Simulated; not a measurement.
`CN[SiH](C)F` and `C[SiH](F)[SiH2]F` differ in one atom or group.

PBE0-D4/def2-TZVP geometries, multiplicity 1. Each molecule was computed in one conformer, which needn't be the lowest.

```json
{"property": "size of the dipole moment (ωB97M-V/def2-TZVPP) / D", "`CN[SiH](C)F`": "1.94"}
{"property": "HOMO–LUMO gap (B3LYP/def2-TZVPP) / eV", "`CN[SiH](C)F`": "7.59"}
{"property": "size of the dipole moment (PBE/def2-TZVPP) / D", "`CN[SiH](C)F`": "1.93"}
{"property": "size of the dipole moment (B3LYP/def2-TZVPP) / D", "`CN[SiH](C)F`": "1.96"}
{"property": "LUMO energy (PBE0/def2-TZVPP) / eV", "`CN[SiH](C)F`": "1.01"}
{"property": "HOMO–LUMO gap (PBE0/def2-TZVPP) / eV", "`CN[SiH](C)F`": "8.16"}
```

(1) What does the change do to each property? (An estimate is asked.)

Answers

(1) The calculation gave: 
```json
{"property": "size of the dipole moment (ωB97M-V/def2-TZVPP) / D", "`C[SiH](F)[SiH2]F`": "0.97", "shift": "-0.97"}
{"property": "HOMO–LUMO gap (B3LYP/def2-TZVPP) / eV", "`C[SiH](F)[SiH2]F`": "6.77", "shift": "-0.82"}
{"property": "size of the dipole moment (PBE/def2-TZVPP) / D", "`C[SiH](F)[SiH2]F`": "1.02", "shift": "-0.91"}
{"property": "size of the dipole moment (B3LYP/def2-TZVPP) / D", "`C[SiH](F)[SiH2]F`": "0.96", "shift": "-1.00"}
{"property": "LUMO energy (PBE0/def2-TZVPP) / eV", "`C[SiH](F)[SiH2]F`": "-0.97", "shift": "-1.98"}
{"property": "HOMO–LUMO gap (PBE0/def2-TZVPP) / eV", "`C[SiH](F)[SiH2]F`": "7.13", "shift": "-1.03"}
```

With PBE0 the HOMO falls by 0.96 eV and the LUMO falls by 1.98 eV, so the gap narrows by about 1.02 eV. PBE moves the HOMO by -1.12 eV and ωB97M-V by -0.64 eV. The zero-point energy changes by -91.5 kJ/mol with -6 modes. Dipoles are sizes alone; their direction can turn.

B3LYP here is the variant with VWN-RPA as its local correlation; programs differ in this.

Positive LUMOs are unbound, so they and the gaps depend on the basis.

Wall-clock times of runs on species here (11 to 13 atoms): PBE0-D4/def2-TZVPP single point (2 runs), 2.9 to 3.6 s each; B97M-V/def2-TZVPP single point (2 runs), 9 to 11 s each; wB97M-V/def2-TZVPP single point (2 runs), 12 to 15 s each; PBE0-D4/def2-TZVP relaxation (2 runs), 21 to 33 s each; PBE0-D4/def2-TZVP vibrational analysis (2 runs), 2.2 to 3.5 min each. They ran on 4 threads of Arm Neoverse V1. The hosts were shared, and the program was a development build.
